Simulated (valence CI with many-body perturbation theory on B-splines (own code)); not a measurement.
**Rn LXIII: calculated level list**

Calculated by valence CI with perturbative core correlation (CI+MBPT): six valence electrons over a frozen Dirac-Fock core [Ar], a basis of 7 s, 7 p, 8 d, 6 f, 4 g, 1 h functions for each j, with the one-electron correlation potential Σ1 (screened to all orders), the two-electron term Σ2, the three-electron term Σ3, Breit, model QED; selected single and double excitations, second order for the rest, scaled by the run's own slope (own B-spline code, finite nucleus).

The last digits are not significant, and no measured levels were compared; by estimate large intervals hold to a few tenths of a per cent, small ones and those within an open d or f shell to about a per cent. Core correlation moves these levels by up to 20000 cm⁻¹, and in measured spectra 5 to 20 % of such shifts remained as error; rates that hang on mixing are uncertain with them. Among the levels kept, up to 1100 cm⁻¹ of a level comes from second order outside the variational space, and about a tenth of that is noise between levels of different J, which matters for small intervals. The list stops below the first excitations out of the core. Only levels of the ground parity were solved; by the run's estimate the other parity begins above the list, which can be wrong where configurations are misplaced.

Levels 1 to 25 of 25, with energies above the lowest level, (3d3/2^4 3d5/2^2) J=4. "Leading %" is the weight of the configuration and term that name the level; weights of strongly mixed levels are sums over their largest components and can fall short, and the name can then belong to a minority configuration. In the jj column 3d3/2^4 stands for four electrons in 3d with j = 3/2.

| No. | Configuration | Term | J | E (cm⁻¹) | Leading % | g | Second component | Leading jj |
| --- | --- | --- | --- | --- | --- | --- | --- | --- |
| 1 | 3d6 | 3F | 4 | 0 | 42 | 1.212 | 25 % 3d6 5D | 3d3/2^4 3d5/2^2 (99 %) |
| 2 | 3d6 | 3P | 2 | 81251 | 37 | 1.230 | 22 % 3d6 3D | 3d3/2^4 3d5/2^2 (99 %) |
| 3 | 3d6 | 3P | 0 | 276310 | 58 |  | 31 % 3d6 1S | 3d3/2^4 3d5/2^2 (97 %) |
| 4 | 3d6 | 5D | 3 | 1092000 | 56 | 1.307 | 29 % 3d6 3F | 3d3/2^3 3d5/2^3 (99 %) |
| 5 | 3d6 | 5D | 4 | 1095300 | 46 | 1.178 | 23 % 3d6 3H | 3d3/2^3 3d5/2^3 (99 %) |
| 6 | 3d6 | 5D | 1 | 1142800 | 42 | 1.222 | 32 % 3d6 3P | 3d3/2^3 3d5/2^3 (99 %) |
| 7 | 3d6 | 3H | 6 | 1164900 | 64 | 1.090 | 36 % 3d6 1I | 3d3/2^3 3d5/2^3 (100 %) |
| 8 | 3d6 | 3G | 5 | 1168700 | 62 | 1.121 | 38 % 3d6 3H | 3d3/2^3 3d5/2^3 (100 %) |
| 9 | 3d6 | 3F | 2 | 1244600 | 46 | 0.995 | 26 % 3d6 3P | 3d3/2^3 3d5/2^3 (99 %) |
| 10 | 3d6 | 3D | 3 | 1258600 | 34 | 1.063 | 24 % 3d6 3G | 3d3/2^3 3d5/2^3 (99 %) |
| 11 | 3d6 | 3P | 0 | 1342500 | 57 |  | 37 % 3d6 1S | 3d3/2^3 3d5/2^3 (96 %) |
| 12 | 3d6 | 1G | 4 | 1397500 | 48 | 1.045 | 24 % 3d6 3F | 3d3/2^3 3d5/2^3 (99 %) |
| 13 | 3d6 | 3P | 1 | 1411300 | 72 | 1.259 | 23 % 3d6 3D | 3d3/2^3 3d5/2^3 (99 %) |
| 14 | 3d6 | 1D | 2 | 1415500 | 27 | 1.110 | 26 % 3d6 3D | 3d3/2^3 3d5/2^3 (97 %) |
| 15 | 3d6 | 3F | 3 | 1418200 | 58 | 1.050 | 36 % 3d6 1F | 3d3/2^3 3d5/2^3 (100 %) |
| 16 | 3d6 | 5D | 2 | 2232500 | 66 | 1.414 | 22 % 3d6 3P | 3d3/2^2 3d5/2^4 (99 %) |
| 17 | 3d6 | 5D | 0 | 2259300 | 67 |  | 32 % 3d6 1S | 3d3/2^2 3d5/2^4 (99 %) |
| 18 | 3d6 | 3H | 4 | 2282400 | 42 | 1.097 | 34 % 3d6 3F | 3d3/2^2 3d5/2^4 (100 %) |
| 19 | 3d6 | 5D | 3 | 2313900 | 36 | 1.197 | 18 % 3d6 3D | 3d3/2^2 3d5/2^4 (98 %) |
| 20 | 3d6 | 3H | 5 | 2321700 | 62 | 1.080 | 38 % 3d6 3G | 3d3/2^2 3d5/2^4 (100 %) |
| 21 | 3d6 | 1I | 6 | 2347800 | 64 | 1.044 | 36 % 3d6 3H | 3d3/2^2 3d5/2^4 (100 %) |
| 22 | 3d6 | 3F | 3 | 2395700 | 42 | 0.978 | 37 % 3d6 3G | 3d3/2^2 3d5/2^4 (100 %) |
| 23 | 3d6 | 3D | 1 | 2411800 | 51 | 0.971 | 38 % 3d6 3P | 3d3/2^2 3d5/2^4 (99 %) |
| 24 | 3d6 | 1G | 4 | 2426100 | 49 | 1.032 | 38 % 3d6 3G | 3d3/2^2 3d5/2^4 (99 %) |
| 25 | 3d6 | 3F | 2 | 2445500 | 35 | 1.042 | 31 % 3d6 3P | 3d3/2^2 3d5/2^4 (99 %) |

The ionisation energy to 3d5 2D_5/2 of the next ion comes out as 6807.2 eV (NIST: 6807 ± 15 eV (theoretical)). All 25 levels together are meant to be complete up to 2549900 cm⁻¹.

The calculation behind this took 4.5 min on one thread of Intel Xeon at 2.3 GHz. The host was shared, so the time is rough.
